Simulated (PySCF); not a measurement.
## Deuteron quadrupole couplings in `C#CC1=C[Si@@](F)(C#C)[SiH2]1`

C6H5FSi2.
Structure used (GFN2-xTB), in Å, numbered top down from 1:
```
atom  x, y, z in Å
C1    -3.5069   -0.1676    1.1628
C2    -2.4284   -0.0569    0.6390
C3    -1.1889    0.0251    0.0019
C4    -0.2653    0.9977    0.1819
Si5    1.1670    0.4914   -0.9533
F6     1.4550    1.5699   -2.1389
C7     2.8071    0.3190   -0.1177
C8     3.8686    0.1619    0.4241
Si9   -0.4265   -1.1711   -1.2979
H10   -4.4425   -0.2472    1.6306
H11   -0.3990    1.8311    0.8571
H12    4.8010    0.0442    0.8973
H13   -0.2207   -2.5305   -0.7861
H14   -1.2211   -1.2674   -2.5281
```

Level: PBE0/pcSseg-1 (PySCF, non-relativistic); Q(2H) = 0.00286 b; rigid geometry, the same for H and D, with no vibrational averaging.

Task: Rank these positions by the coupling χzz of a deuteron there, largest first.
A. H13 (Si–H hydrogen)
B. H10 (alkyne hydrogen)
C. H12 (alkyne hydrogen)
D. H11 (vinylic hydrogen)

Result: B (266 kHz), C (259 kHz), D (221 kHz), A (108 kHz).

Task: Give the electric field gradient Vzz (the principal value of largest size), its asymmetry and the 2H coupling at each hydrogen.

Result: 
```json
{"atom": "H10", "bonded to": "C1", "bond length (Å)": "1.049", "Vzz (au)": "0.3956", "η": "0.02", "χzz (kHz)": "266"}
{"atom": "H11", "bonded to": "C4", "bond length (Å)": "1.081", "Vzz (au)": "0.3289", "η": "0.01", "χzz (kHz)": "221"}
{"atom": "H12", "bonded to": "C8", "bond length (Å)": "1.052", "Vzz (au)": "0.3859", "η": "0.00", "χzz (kHz)": "259"}
{"atom": "H13", "bonded to": "Si9", "bond length (Å)": "1.467", "Vzz (au)": "0.1601", "η": "0.02", "χzz (kHz)": "108"}
{"atom": "H14", "bonded to": "Si9", "bond length (Å)": "1.468", "Vzz (au)": "0.1595", "η": "0.02", "χzz (kHz)": "107"}
```

Task: Average by the element that carries the hydrogen.

Result: on C: 249 kHz over 3 positions, mean bond length 1.061 Å; on Si: 107 kHz over 2 positions, mean bond length 1.467 Å.

Task: A static deuteron (I = 1) shows a doublet split by (3/2)χ, (3/4)χ(1 + η) and (3/4)χ(1 − η) with the field along z, y and x of the gradient. What are these for H13?

Result: With |χ| = 107.6 kHz and η = 0.021: 161, 82 and 79 kHz, to first order and without motion.

Isolated species at its GFN2-xTB geometry, gas phase. GFN2-xTB bond lengths can be off by several hundredths of an ångström, more for odd bonds, and the gradients follow them. A larger basis could move these couplings by a tenth or more.

The run behind these numbers computed NMR shieldings as well. On an Arm Neoverse N1 with one thread (shared host), this took 56 s of wall time and 0.84 GiB of memory at its peak.
